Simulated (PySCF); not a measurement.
B(H)(F)2(HOMe) (CH5BF2O), SMILES CO.FBF (of its parts, which are bonded in the computed structure), neutral, multiplicity 1. Atoms are numbered in the order given.

```xyz
10

B      0.6478    -0.5022     0.4616
H      1.8044    -0.8313     0.2720
F      0.4343     0.4676     1.3969
F     -0.3060    -1.4649     0.4395
C     -0.9772     0.9226    -1.1013
O      0.3209     0.3313    -1.0002
H     -1.1120     1.7015    -0.3378
H     -1.6900     0.1101    -0.9234
H     -1.1155     1.3282    -2.1123
H      1.0148     0.9924    -1.1242
```

Coordinates come from a PBE0-D3(BJ)/def2-SVP optimisation. The structure was generated by enumeration; whether it is a known compound was not checked.

Level of theory: HF/pcSseg-1 (PySCF).

GIAO shieldings, no solvent; atoms listed in one row are averaged. δ = σ(ref) − σ: ¹¹B against BF3 (σ = 102.7 ppm); ¹H against TMS (σ = 31.99 ppm); ¹⁹F against CFCl3 (σ = 238.5 ppm); ¹³C against TMS (σ = 192.6 ppm); ¹⁷O against H2O (σ = 333.0 ppm), references at their B3LYP-D3(BJ)/def2-TZVP geometries, non-relativistic.

Q: Estimate the chemical shifts. (The exact figures need the calculation; the answer reports its results.)

A: 
| nucleus | atoms | count | δ (ppm) |
|---|---|---|---|
| ¹¹B | B1 | 1 | -7.3 |
| ¹H | H7, H8, H9 | 3 | 4.08 |
| ¹H | H2 | 1 | 3.32 |
| ¹H | H10 | 1 | 2.48 |
| ¹⁹F | F3 | 1 | -121.0 |
| ¹⁹F | F4 | 1 | -127.7 |
| ¹³C | C5 | 1 | 48.5 |
| ¹⁷O | O6 | 1 | 36.9 |
